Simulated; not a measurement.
Cs I, 55 electrons, occupied as [Xe] 6s1.

Calculated with a radial shooting solver on a logarithmic mesh with Libxc functionals: non-relativistic Kohn-Sham, PBE, spin-polarised, spherical densities, point nucleus; open shells are filled with parallel spins first (spin-orbit coupling, left out, can overturn this in heavy ions); relativity is left out, which matters for an element this heavy.

Energy parts (hartree):
| part | energy |
|---|---|
| total | -7556.0614 |
| kinetic | 7553.4211 |
| electron-nucleus | -17911.8640 |
| Hartree | 2988.5769 |
| exchange-correlation | -186.1954 |

Orbitals (lengths in bohr, moments of r in powers of bohr):
orbital,occ.,eigenvalue (hartree),<r^2>,<r>
1s up,1,-1258.019,0.001021,0.02763
1s down,1,-1258.019,0.001021,0.02763
2s up,1,-192.1333,0.01653,0.1187
2s down,1,-192.1332,0.01653,0.1187
2p up,3,-181.0513,0.01239,0.1010
2p down,3,-181.0512,0.01239,0.1010
3s up,1,-39.89326,0.1119,0.3132
3s down,1,-39.89314,0.1119,0.3132
3p up,3,-35.17961,0.1065,0.3034
3p down,3,-35.17950,0.1065,0.3034
3d up,5,-26.41118,0.08852,0.2740
3d down,5,-26.41108,0.08852,0.2740
4s up,1,-7.47730,0.5921,0.7246
4s down,1,-7.47705,0.5921,0.7245
4p up,3,-5.77981,0.6431,0.7521
4p down,3,-5.77954,0.6431,0.7521
4d up,5,-2.84621,0.8040,0.8314
4d down,5,-2.84583,0.8039,0.8314
5s up,1,-0.91036,3.720,1.817
5s down,1,-0.90872,3.707,1.814
5p up,3,-0.50167,5.079,2.109
5p down,3,-0.49882,5.029,2.100
6s up,1,-0.08061,38.53,5.826

The highest occupied level is 6s up at -2.193 eV. Virial ratio -V/T = 2.00035. Spin moment in Bohr magnetons: 1. The density falls to 0.001 e/bohr^3 at r = 4.73 bohr. For comparison, the ionisation energy in NIST's Atomic Spectra Database is 3.894 eV (measured). In exact Kohn-Sham theory the highest level is minus the ionisation energy, but local and semilocal functionals leave it too shallow, through self-interaction and a potential that decays too fast; potentials with the right tail come closer. Summed over all electrons, <r^2> = 91.22 bohr^2, which gives a Langevin (diamagnetic) susceptibility term of -72.2 x 10^-6 cm^3/mol. The electron density at the nucleus is 1.177e+05 e/bohr^3.

The calculation behind this needed 2.9 s (wall time) on one thread (processor not recorded).
